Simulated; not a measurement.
Input (MP2/def2-TZVP):

Input:
```yaml
crystal:
  periodic: [false, false, false]
  atoms:
    - {symbol: Sr, position_ang: [-0.00000000, -0.00000000, -0.38660307]}
    - {symbol: F, position_ang: [0.00000000, 0.00000000, 1.63232406]}
basis:
  gaussian:
    orbitals: def2-TZVP
total_charge: 1
magnetization: {spin_polarized: false}
correlation: {method: mp2, electrons: outside_noble_gas}
relax: {f_tol: 0.003, max_steps: 100}
```

Output:

```
WARN dft: RAYON_NUM_THREADS=1 ignored (pool sized by the plan → 1); use --threads N
Functional definition: HF
these checks for a lower state are left out or cut short: cluster_reference
integrals: 0.01 GiB planned
543 factors; integrals over basis functions are off by at most 2.7e-4 eV
mean field: 0.09 GiB planned
mean field evaluation 1: about -3517.3640 eV, gradient 9.2e1 eV
mean field evaluation 2: about -3517.3658 eV, gradient 9.2e1 eV
mean field evaluation 4: about -3529.6620 eV, gradient 7.3e0 eV
mean field evaluation 8: about -3529.7598 eV, gradient 2.1e-4 eV
mean field -3529.75981051 eV, -129.7162804790 hartree, gradient 1.2e-6 eV, S^2 0.000000; 0 other end points of the search recorded, 0 dependent functions left out
5 core orbitals not correlated, not the lowest: weight in the atoms' cores, before any rotation towards them, 0.888 or more for the frozen orbitals, at most 0.099 for the correlated occupied ones
reference -3529.75981051 eV, -129.7162804790 hartree; 4, 4 occupied and 55, 55 virtual orbitals, 543 factors
densities: 0.08 GiB planned
second order -7.54738001 eV of doubles, -0.00000000 eV of singles
the calculation of the forces begins
relax step   1: F+E_penalty+E_count = -3537.30719051 eV  Δ(F+E_penalty+E_count) = +0.000e0 eV  max|allowed force component| = 6.756e-1 eV/Å  Δτ_max = 0.0000 Å  (38 SCF iters, accepted)
these checks for a lower state are left out or cut short: starts, cluster_reference, orbital_swaps, neighbouring_geometries, increment
integrals: 0.01 GiB planned
543 factors; integrals over basis functions are off by at most 2.8e-4 eV
mean field: 0.09 GiB planned
mean field evaluation 16: about -3529.7542 eV, gradient 1.3e-2 eV
mean field -3529.75807881 eV, -129.7162168405 hartree, gradient 2.4e-6 eV, S^2 0.000000; 0 other end points of the search recorded, 0 dependent functions left out
5 core orbitals not correlated, not the lowest: weight in the atoms' cores, before any rotation towards them, 0.899 or more for the frozen orbitals, at most 0.090 for the correlated occupied ones
reference -3529.75807881 eV, -129.7162168405 hartree; 4, 4 occupied and 55, 55 virtual orbitals, 543 factors
densities: 0.08 GiB planned
second order -7.56068777 eV of doubles, -0.00000000 eV of singles
the calculation of the forces begins
relax step   2: F+E_penalty+E_count = -3537.31876658 eV  Δ(F+E_penalty+E_count) = -1.158e-2 eV  max|allowed force component| = 8.998e-3 eV/Å  Δτ_max = 0.0178 Å  (34 SCF iters, accepted)
these checks for a lower state are left out or cut short: starts, cluster_reference, orbital_swaps, neighbouring_geometries, increment
integrals: 0.01 GiB planned
543 factors; integrals over basis functions are off by at most 2.8e-4 eV
mean field: 0.09 GiB planned
mean field -3529.75826313 eV, -129.7162236140 hartree, gradient 1.2e-6 eV, S^2 0.000000; 0 other end points of the search recorded, 0 dependent functions left out
5 core orbitals not correlated, not the lowest: weight in the atoms' cores, before any rotation towards them, 0.899 or more for the frozen orbitals, at most 0.090 for the correlated occupied ones
reference -3529.75826313 eV, -129.7162236140 hartree; 4, 4 occupied and 55, 55 virtual orbitals, 543 factors
densities: 0.08 GiB planned
second order -7.56050573 eV of doubles, -0.00000000 eV of singles
the calculation of the forces begins
mean field evaluation 32: about -3529.7544 eV, gradient 3.5e-2 eV
relax step   3: F+E_penalty+E_count = -3537.31876886 eV  Δ(F+E_penalty+E_count) = -2.275e-6 eV  max|allowed force component| = 1.698e-5 eV/Å  Δτ_max = 0.0003 Å  (29 SCF iters, accepted)
these checks for a lower state are left out or cut short: cluster_reference
integrals: 0.01 GiB planned
543 factors; integrals over basis functions are off by at most 2.8e-4 eV
mean field: 0.09 GiB planned
mean field -3529.75826313 eV, -129.7162236140 hartree, gradient 1.2e-6 eV, S^2 0.000000; 1 other end points of the search recorded, 0 dependent functions left out
5 core orbitals not correlated, not the lowest: weight in the atoms' cores, before any rotation towards them, 0.899 or more for the frozen orbitals, at most 0.090 for the correlated occupied ones
reference -3529.75826313 eV, -129.7162236140 hartree; 4, 4 occupied and 55, 55 virtual orbitals, 543 factors
densities: 0.08 GiB planned
second order -7.56050573 eV of doubles, -0.00000000 eV of singles
the calculation of the forces begins
Total energy: -3537.31876886 eV, -129.9940670747 hartree
Atom 0 at     0.000000     0.000000    -0.404184 Å, force     0.000000    -0.000000     0.000017 eV/Å
Atom 1 at    -0.000000    -0.000000     1.649905 Å, force    -0.000000     0.000000    -0.000017 eV/Å
Dipole moment:    -0.000000    -0.000000    -1.742316 e Å
Checks for a lower state left out: cluster_reference
```
